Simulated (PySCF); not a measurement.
## Assigning NMR signals

Numbering as in the mapped SMILES `[CH2:1]=[CH:2]/[CH:3]=[N:4]\[NH:5][SiH3:6]` (H(Xn): hydrogen on atom n). Ha(C1) is cis to C3; Hb(C1) is trans to C3.

- GIAO PBE0/pcSseg-1 shieldings
- geometry from GFN2-xTB
- run in PySCF 2.14
- in vacuum, rapidly exchanging positions averaged, one computed conformer, relativity neglected

Shifts are taken against calculated references (same method and geometry level): TMS for ¹³C (σ = 186.93 ppm), ¹H (σ = 31.72 ppm).

Question: Assign these signals to the numbered atoms. ¹³C{¹H} NMR (computed): δ 139.4 (CH), 126.1 (CH), 125.4 (CH2).

Answer: 
139.4 → C3, C=N carbon
126.1 → C2, alkene CH: as expected for a trigonal carbon in a double bond
125.4 → C1, terminal =CH2 carbon: as expected for a trigonal carbon in a double bond

C2 and C1 lie closer than the usual error of such a calculation, so a measured spectrum could show them in the other order.

Question: Assign these signals to the numbered atoms. ¹H NMR (500 MHz, computed): δ 6.92 (d, 1H), 6.75 (m, 1H), 5.60 (m, 1H), 5.55 (br s, 1H), 5.55 (m, 1H), 4.83 (s, 3H).

Answer: 
```tsv
δ (ppm)	atoms	environment	reason
6.92	H(C3)	hydrogen on a C=N carbon	–
6.75	H(C2)	hydrogen on an alkene CH	olefinic region
5.60	Hb(C1)	hydrogen on a terminal =CH2 carbon	olefinic region
5.55	H(N5)	hydrogen on a nitrogen bonded to O or N	exchangeable; this is the value without hydrogen bonding to other molecules
5.55	Ha(C1)	hydrogen on a terminal =CH2 carbon	olefinic region
4.83	H(Si6)	hydrogen on a silicon bonded to N	–
```

Hb(C1) and H(N5); H(N5) and Ha(C1) lie closer than the usual error of such a calculation, so a measured spectrum could show them in the other order.

Exchangeable OH/NH protons stand at their gas-phase positions; hydrogen bonding in a real sample shifts them, mostly to higher δ. Shifts are as computed. Against solution values, carbons near 30 ppm lie about +3 ppm off and those near 130 ppm about +5 ppm. Of 1211 compounds with measured shifts, 218 miss one by over three times the rms of a fit or turn the order of signals round; such compounds aren't used in these exercises. No couplings were computed; multiplicities are counted from neighbouring protons, with m where these are inequivalent, close in shift, in a saturated or five-membered ring or joined by F or P, and br s for small geminal =CH2 splittings.

Timing: the PBE0/pcSseg-1 NMR shielding run behind this (14 atoms in its input) needed 39 s (wall time) on one thread (processor not recorded).
